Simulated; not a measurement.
Values are calculated unless marked as measured or tabulated.
Species: Rg I. Configuration: [Rn] 5f13 6d10 7s2 (a chosen configuration; the ground configuration is not known).

Code: a radial shooting solver on a logarithmic mesh with Libxc functionals. Model: Dirac Kohn-Sham, LDA (Slater exchange, Perdew-Wang correlation), spin-unpolarised, spherical densities, point nucleus; open shells are shared between the two j in proportion to 2j + 1.

Energy parts (eV):
part                       energy
total                 -1260472.40
kinetic                1822278.18
electron-nucleus      -3514154.21
Hartree                 449621.64
exchange-correlation    -18218.00

Orbitals (lengths in bohr, moments of r in powers of bohr):
| orbital | occ. | eigenvalue (eV) | <r> | <r^4> |
|---|---|---|---|---|
| 1s1/2 | 2 | -188032.6 | 0.009905 | 6.465e-08 |
| 2s1/2 | 2 | -38046.48 | 0.04072 | 7.818e-06 |
| 2p1/2 | 2 | -36837.67 | 0.03182 | 4.157e-06 |
| 2p3/2 | 4 | -26493.28 | 0.04510 | 0.00001223 |
| 3s1/2 | 2 | -10158.86 | 0.1080 | 0.0002830 |
| 3p1/2 | 2 | -9624.571 | 0.1003 | 0.0002314 |
| 3p3/2 | 4 | -7127.699 | 0.1239 | 0.0005034 |
| 3d3/2 | 4 | -6375.802 | 0.1056 | 0.0003033 |
| 3d5/2 | 6 | -5946.759 | 0.1121 | 0.0003692 |
| 4s1/2 | 2 | -2885.135 | 0.2321 | 0.005345 |
| 4p1/2 | 2 | -2635.319 | 0.2283 | 0.005210 |
| 4p3/2 | 4 | -1926.512 | 0.2718 | 0.01019 |
| 4d3/2 | 4 | -1562.439 | 0.2632 | 0.009674 |
| 4d5/2 | 6 | -1447.610 | 0.2747 | 0.01136 |
| 4f5/2 | 6 | -969.1963 | 0.2540 | 0.009371 |
| 4f7/2 | 8 | -935.5379 | 0.2594 | 0.01010 |
| 5s1/2 | 2 | -743.5217 | 0.4598 | 0.07784 |
| 5p1/2 | 2 | -634.6187 | 0.4688 | 0.08611 |
| 5p3/2 | 4 | -431.9700 | 0.5544 | 0.1676 |
| 5d3/2 | 4 | -280.3738 | 0.5871 | 0.2234 |
| 5d5/2 | 6 | -251.6297 | 0.6128 | 0.2650 |
| 5f5/2 | 5.57143 | -73.4212 | 0.7149 | 0.5913 |
| 5f7/2 | 7.42857 | -67.4401 | 0.7318 | 0.6532 |
| 6s1/2 | 2 | -132.4709 | 0.9414 | 1.367 |
| 6p1/2 | 2 | -94.0115 | 1.009 | 1.865 |
| 6p3/2 | 4 | -51.9640 | 1.245 | 4.440 |
| 6d3/2 | 4 | -10.3889 | 1.680 | 19.42 |
| 6d5/2 | 6 | -7.2842 | 1.837 | 29.84 |
| 7s1/2 | 2 | -9.4810 | 2.481 | 77.69 |

The highest occupied level is 6d5/2 at -7.284 eV. The density falls to 0.001 e/bohr^3 at r = 4.33 bohr.

Run time: the run behind this took 0.25 s (wall time) on one thread (processor not recorded).
